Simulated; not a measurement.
Reactions of C₃H₉AlSi (`C=[CH][Al]([CH3])[SiH3]`).

Program: an electronic-structure code. Geometries: PBE0-D4/def2-TZVP. ΔE: electronic, gas phase. CCSD(T)/CBS adds triple-zeta CCSD(T) − MP2 to the extrapolated MP2 energy (def2 sets, frozen cores). This one scheme is used for every species, atoms too. DFT in def2-TZVPP. Open shells (•) are unrestricted, without spin–orbit coupling. Spin–orbit coupling would lower the free atoms: a little for Al, C, Si. Bonds to Br are less sure, by a few kJ/mol each and by 10 to 20 or more in all where they break to atoms, as the def2 sets lack core-valence functions. Scalar relativity is left out up to krypton. One conformer a species, not always the lowest.

```
                                                                          reaction  ωB97M-V (kJ/mol)  PBE-D4 (kJ/mol)  CCSD(T)/CBS(def2) (kJ/mol)
              `C=[CH][Al]([CH3])[SiH3]` + HBr → `[CH3][Al]([SiH3])[Br]` + ethylene              -166             -160                        -168
                                `C=[CH][Al]([CH3])[SiH3]` → `CC1[CH2][AlH][SiH2]1`                24               17                          30
                                   `C=[CH][Al]([CH3])[SiH3]` → `C[Si]1([AlH2])CC1`                29               16                          36
            `C=[CH][Al]([CH3])[SiH3]` + `C#CS` → `C#CS[SiH3]` + `C=[CH][AlH][CH3]`               -55              -39                         -51
                              `C=[CH][Al]([CH3])[SiH3]` → `C=[CH][AlH][CH2][SiH3]`                -9               10                          -4
                 `C=[CH][Al]([CH3])[SiH3]` + CH₄ → `C=[CH][Al]([CH3])[CH3]` + SiH₄                 5               24                          12
              `C=[CH][Al]([CH3])[SiH3]` + HCl → `[CH3][Al]([SiH3])[Cl]` + ethylene              -166             -160                        -166
`C=[CH][Al]([CH3])[SiH3]` + `CC1(F)C=C1` → `CC1(F)C=C1[SiH3]` + `C=[CH][AlH][CH3]`               -19               -2                         -14
                               `C=[CH][Al]([CH3])[SiH3]` → Al• + 3 C• + 9 H• + Si•              4956             4993                        4951
                    `C=[CH][Al]([CH3])[SiH3]` + H₂ → `[CH3][AlH][SiH3]` + ethylene                -8               -4                          -6
```

Largest T1 diagnostic: 0.018, for Al•.

Wall-clock times of runs on species here (2 to 14 atoms): PBE-D4/def2-TZVPP single point (19 runs), 0.1 to 3.8 s each; PBE0-D4/def2-TZVPP single point (19 runs), 0.05 to 4.8 s each; B97M-V/def2-TZVPP single point (14 runs), 0.15 to 14 s each; PBE0-D4/def2-TZVP relaxation (19 runs), 0.15 s to 1.8 min each; CCSD(T)/def2-TZVPP single point (19 runs), 0.1 s to 16 min each; PBE0-D4/def2-TZVP vibrational analysis (14 runs), 0.15 s to 3.4 min each. They ran on 2 to 4 threads of various AMD EPYC, Arm Neoverse and Intel Xeon processors (where recorded). Some hosts were shared, and the program was a development build.
